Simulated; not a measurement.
System: GaCl, charge 0, triplet. GaCl (SMILES [Cl][Ga], triplet).
B3LYP-D3(BJ)/def2-TZVP minimum from the program:
```xyz
2

Ga     0.0000     0.0000    -0.7780
Cl     0.0000     0.0000     1.4187
```
Charge 0, spin multiplicity 3.

Property: atomisation energy (electronic, to ground-state atoms), in kcal/mol. Open shells are spin-unrestricted; no spin-orbit coupling. Cores are frozen in correlated methods (noble-gas shells, and filled d and f shells in the p block). No relativity. CBS(X,Y): correlation extrapolated as X^-3, Hartree-Fock from the larger set. A bracket is a step between two methods taken in the basis named. Double hybrids freeze cores in their MP2 part. For partners of very few electrons the exact lower level stands in for a higher one. The triplet is an excited state of GaCl, whose ground state is a singlet, so this is not the atomisation energy of ground-state GaCl. The state is the lowest triplet solution found.

CCSD(T)/CBS(def2-TZVPP,def2-QZVPP) + [CCSDT(Q) - CCSD(T)]/def2-QZVPP + [CCSDTQ - CCSDT(Q)]/def2-SVP gives 35.4 kcal/mol.

Question: How far off this value is PBE/def2-TZVPD, in which direction, and how far these levels: r2SCAN/def2-TZVPD, B3LYP/def2-TZVPD, PBE0/def2-TZVPD, wB97M-V/def2-TZVPD, B2PLYP/def2-TZVPD, CCSD(T)/CBS(def2-TZVPP,def2-QZVPP)?

Answer: PBE gives 32.5 kcal/mol, 2.9 kcal/mol below it. Differences of the others: r2SCAN/def2-TZVPD 0.9; B3LYP/def2-TZVPD -10.7; PBE0/def2-TZVPD -2.7; wB97M-V/def2-TZVPD -6.7; B2PLYP/def2-TZVPD -6.7; CCSD(T)/CBS(def2-TZVPP,def2-QZVPP) 0.0 kcal/mol.
